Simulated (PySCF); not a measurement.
Spectrum to structure. Level of theory: TDDFT wB97X-D/def2-SVPD, vertical, gas phase, core orbitals frozen in the response (PySCF 2.14.0, density-fitted response routines). Geometries: PBE0-D3(BJ)/def2-SVP, one conformer each.

```json
{"state": "S1", "E (eV)": "7.85", "f": "0.0033", "main configurations (H = HOMO, L = LUMO)": "H→L (70%), H→L+1 (16%)"}
{"state": "S2", "E (eV)": "8.02", "f": "0.0015", "main configurations (H = HOMO, L = LUMO)": "H→L+1 (71%), H→L (16%)"}
{"state": "S3", "E (eV)": "8.47", "f": "0.037", "main configurations (H = HOMO, L = LUMO)": "H→L+2 (49%), H→L+4 (29%)"}
{"state": "S4", "E (eV)": "8.57", "f": "0.0086", "main configurations (H = HOMO, L = LUMO)": "H-1→L (48%), H-1→L+1 (29%)"}
{"state": "S5", "E (eV)": "8.59", "f": "0.017", "main configurations (H = HOMO, L = LUMO)": "H→L+3 (79%)"}
{"state": "S6", "E (eV)": "8.63", "f": "0.071", "main configurations (H = HOMO, L = LUMO)": "H-2→L (60%), H-3→L (11%), H-1→L (8%)"}
{"state": "S7", "E (eV)": "8.68", "f": "0.014", "main configurations (H = HOMO, L = LUMO)": "H-1→L+1 (38%), H-1→L (17%), H-4→L (9%)"}
{"state": "S8", "E (eV)": "8.75", "f": "0.092", "main configurations (H = HOMO, L = LUMO)": "H-2→L+1 (68%), H-3→L (10%)"}
{"state": "S9", "E (eV)": "8.87", "f": "0.084", "main configurations (H = HOMO, L = LUMO)": "H→L+5 (35%), H→L+4 (24%), H→L+2 (11%)"}
{"state": "S10", "E (eV)": "8.95", "f": "0.063", "main configurations (H = HOMO, L = LUMO)": "H→L+5 (31%), H→L+4 (26%), H→L+2 (10%)"}
```

Orbital energies (eV): HOMO-3 -10.92, HOMO-2 -10.49, HOMO-1 -10.39, HOMO -9.65, LUMO 2.23, LUMO+1 2.51, LUMO+2 2.88.

Question: Which structure fits? All have the formula C5H12Si.
A. `C[SiH2]C1CCC1`
B. `CC[C@@H]1CC[SiH2]1`
C. `CC(C)=CC[SiH3]`

Answer: A. Its S1, at 7.85 eV, is the highest among the candidates; the nearest of the others has S1 at 6.98 eV. S1 is HOMO→LUMO (70%), HOMO→LUMO+1 (16%). Löwdin shares by element: HOMO carbon 48% or more, silicon 17% (atoms not listed hold the other 35%); LUMO silicon 27%, carbon 24% or more, hydrogen 6% or more (atoms not listed hold the other 43%). At the same level the other candidates give, for their lowest levels:
- `CC[C@@H]1CC[SiH2]1`: 6.98 eV (f 0.032); 7.54 eV (f 0.044); 7.60 eV (f 0.042); 7.91 eV (f 0.011); 8.12 eV (f 0.006); T1 6.56 eV; HOMO -9.42, LUMO 2.02 eV
- `CC(C)=CC[SiH3]`: 6.34 eV (f 0.077); 6.50 eV (f 0.391); 7.09 eV (f 0.020); 7.37 eV (f 0.011); 7.41 eV (f 0.006); T1 4.11 eV; HOMO -8.26, LUMO 1.94 eV

The values belong to the conformer `[CH3:1][SiH2:2][CH:3]1[CH2:4][CH2:5][CH2:6]1`: C1–Si2–C3–C4 168°.
Triplets come from the Tamm–Dancoff approximation.

Time and hardware: 3 timed runs behind this (TDDFT wB97X-D/def2-SVPD; inputs of 18 atoms) took 75 s to 4.9 min of wall time each, on one thread of Arm Neoverse N1 (where recorded). Some hosts were shared with other jobs, which can slow a run.
